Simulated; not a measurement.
All-electron atom: the californium ion Cf23+ in [Xe] 4f14 5d7 (the NIST ground configuration).

All-electron calculation, non-relativistic Kohn-Sham, LB94 model potential, spin-polarised, spherical densities, point nucleus; open shells are filled with parallel spins first (spin-orbit coupling, left out, can overturn this in heavy ions); relativity is left out, which matters for an element this heavy. Program: a radial shooting solver on a logarithmic mesh with Libxc functionals.

Energy parts (eV):
| part | energy |
|---|---|
| kinetic | 807416.06 |
| electron-nucleus | -1872415.59 |
| Hartree | 271162.52 |
(The LB94 potential has no energy functional, so no total or exchange-correlation energy is given.)

Orbitals (lengths in bohr, moments of r in powers of bohr):
| orbital | occ. | eigenvalue (eV) | <r^2> | <r> | <1/r> |
|---|---|---|---|---|---|
| 1s up | 1 | -115361.6 | 0.0003173 | 0.01541 | 97.48 |
| 1s down | 1 | -115361.6 | 0.0003173 | 0.01541 | 97.48 |
| 2s up | 1 | -20751.57 | 0.004845 | 0.06433 | 23.18 |
| 2s down | 1 | -20751.04 | 0.004845 | 0.06433 | 23.18 |
| 2p up | 3 | -20147.19 | 0.003549 | 0.05419 | 23.25 |
| 2p down | 3 | -20146.90 | 0.003549 | 0.05419 | 23.25 |
| 3s up | 1 | -5763.139 | 0.02885 | 0.1592 | 9.189 |
| 3s down | 1 | -5762.960 | 0.02885 | 0.1592 | 9.188 |
| 3p up | 3 | -5461.546 | 0.02622 | 0.1507 | 9.163 |
| 3p down | 3 | -5461.255 | 0.02622 | 0.1507 | 9.162 |
| 3d up | 5 | -4896.173 | 0.01970 | 0.1302 | 9.123 |
| 3d down | 5 | -4895.546 | 0.01971 | 0.1302 | 9.123 |
| 4s up | 1 | -1907.579 | 0.1262 | 0.3353 | 4.220 |
| 4s down | 1 | -1907.231 | 0.1263 | 0.3354 | 4.217 |
| 4p up | 3 | -1764.386 | 0.1255 | 0.3333 | 4.153 |
| 4p down | 3 | -1764.002 | 0.1257 | 0.3334 | 4.150 |
| 4d up | 5 | -1496.342 | 0.1220 | 0.3264 | 4.021 |
| 4d down | 5 | -1495.909 | 0.1221 | 0.3266 | 4.019 |
| 4f up | 7 | -1123.472 | 0.1089 | 0.3069 | 3.823 |
| 4f down | 7 | -1123.117 | 0.1090 | 0.3071 | 3.822 |
| 5s up | 1 | -811.5681 | 0.4730 | 0.6521 | 2.101 |
| 5s down | 1 | -809.9552 | 0.4714 | 0.6509 | 2.108 |
| 5p up | 3 | -751.0076 | 0.4979 | 0.6680 | 2.033 |
| 5p down | 3 | -749.2758 | 0.4961 | 0.6667 | 2.039 |
| 5d up | 5 | -641.6676 | 0.5542 | 0.7026 | 1.893 |
| 5d down | 2 | -639.7679 | 0.5523 | 0.7012 | 1.900 |
| 6s up | 0 | -454.8496 | 1.379 | 1.115 | 1.224 |
| 6s down | 0 | -453.3272 | 1.383 | 1.117 | 1.222 |
| 6p up | 0 | -426.8611 | 1.471 | 1.150 | 1.186 |
| 6p down | 0 | -425.4316 | 1.475 | 1.152 | 1.183 |

The highest occupied level is 5d down at -639.77 eV. Summed over all electrons, <r^2> = 12.00 bohr^2, which gives a Langevin (diamagnetic) susceptibility term of -9.5 x 10^-6 cm^3/mol. The electron density at the nucleus is 6.81e+05 e/bohr^3. Spin moment in Bohr magnetons: 3. The density falls to 0.001 e/bohr^3 at r = 1.66 bohr. For comparison, the ionisation energy in NIST's Atomic Spectra Database is 630 eV (theoretical). In exact Kohn-Sham theory the highest level is minus the ionisation energy, but local and semilocal functionals leave it too shallow, through self-interaction and a potential that decays too fast; potentials with the right tail come closer. The spin density at the nucleus is -2.986 e/bohr^3 (1s 0.198, 2s -1.881, 3s 0.759, 4s 3.481, 5s -5.543).

Cost: the run behind this took 0.3 s on one thread (processor not recorded).
